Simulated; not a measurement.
Species: Sc4+. Configuration: [Ne] 3s2 3p5. Method: scalar-relativistic Kohn-Sham, r2SCAN, spin-polarised, spherical densities, finite nucleus; open shells are filled with parallel spins first; meta-GGA in the generalised Kohn-Sham scheme; Fermi nuclear charge, rms radius 3.5459 fm; computed with a radial shooting solver on a logarithmic mesh with Libxc functionals.

Local quantities along the radius. ELF = 1/(1 + alpha^2) is the electron localisation function; alpha = (tau - tau_W)/tau_unif compares the Pauli kinetic energy density with that of the uniform gas (summed over spins). tau is taken from the large components.

r (bohr)	ELF	alpha
0.00539	1.000	0.01535
0.006798	1.000	0.01650
0.008573	1.000	0.01817
0.01081	1.000	0.02058
0.01363	0.999	0.02417
0.0172	0.999	0.02966
0.02186	0.998	0.03885
0.02757	0.997	0.05409
0.03477	0.993	0.08199
0.04384	0.981	0.1374
0.05529	0.938	0.2571
0.06973	0.783	0.5259
0.08794	0.469	1.065
0.1109	0.269	1.649
0.1399	0.315	1.475
0.1778	0.577	0.8557
0.2242	0.788	0.5192
0.2828	0.853	0.4151
0.3566	0.791	0.5145
0.4497	0.390	1.250
0.5672	0.108	2.874
0.7153	0.363	1.325
0.902	0.819	0.4699
1.138	0.884	0.3619
1.446	0.816	0.4744
1.824	0.557	0.8913
2.3	0.142	2.453
2.9	0.009	10.43
3.658	0.000	73.63

On this mesh the ELF has minima near r = 0.13, 0.57 bohr, which separate the shells, and maxima near 0.28 (0.85), 1.1 (0.88).

Self-consistent cycle (total energy in hartree, residual of the potential): 1: -757.441519, 6e+00; 2: -758.993284, 3e+00; 3: -759.911027, 2e-01; 4: -759.913360, 7e-02; 5: -759.914560, 4e-03; 6: -759.914558, 2e-03; 7: -759.914561, 1e-04; 8: -759.914560, 8e-05; 9: -759.914560, 4e-05; 10: -759.914560, 5e-06; 11: -759.914560, 1e-06.

Time and hardware: the calculation behind this took 0.15 s on one thread (processor not recorded).
